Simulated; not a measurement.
Reactions of `[CH3][In]([Cl])[I]`.

Program: an electronic-structure code. Geometries: PBE0-D4/def2-TZVP. ΔE: electronic, gas phase. CCSD(T)/CBS is the MP2 limit (def2-TZVPP, def2-QZVPP) plus CCSD(T) − MP2 in def2-TZVPP, frozen cores. This one scheme is used for every species. Functionals use def2-TZVPP. def2 core potentials past Kr. For Hf, I, In, Se outer-core shells are correlated without core-valence functions, which leaves a few kJ/mol of doubt a bond. Scalar relativity is left out up to krypton. Each species was taken in one conformer, which may not be the lowest.

```tsv
reaction	CCSD(T)/CBS(def2) (kJ/mol)
`[CH3][In]([Cl])[I]` + `[F][Hf]([F])([F])[SH]` → `[CH3][In]([SH])[Cl]` + `[F][Hf]([F])([F])[I]`	-1
`[CH3][In]([Cl])[I]` + `OBCCl` → `[Cl][In]([Cl])[I]` + `CCBO`	?
`[CH3][In]([Cl])[I]` + HCl → `[CH3][In]([Cl])[Cl]` + HI	33
`[CH3][In]([Cl])[I]` + `C[CH2][AlH][SeH]` → `[CH3][In]([Cl])[SeH]` + `C[CH2][AlH][I]`	2
```

**Question.** Fill in the missing values. (An estimate is asked.)

**Answer.** The program gave: `[CH3][In]([Cl])[I]` + `OBCCl` → `[Cl][In]([Cl])[I]` + `CCBO`: -112.1 kJ/mol.

Largest T1 diagnostic: 0.016, for `[F][Hf]([F])([F])[SH]`.

Wall-clock times of runs on species here (2 to 11 atoms): CCSD(T)/def2-QZVPP single point (2 runs), 0.95 to 2.6 s each on 2 threads; CCSD(T)/def2-TZVPP single point (13 runs), 0.25 s to 3.6 min each on 2 to 4 threads. They ran on Arm Neoverse V1 or Arm Neoverse V2 (where recorded). Some hosts were shared, so the times are rough. The program was a development build.
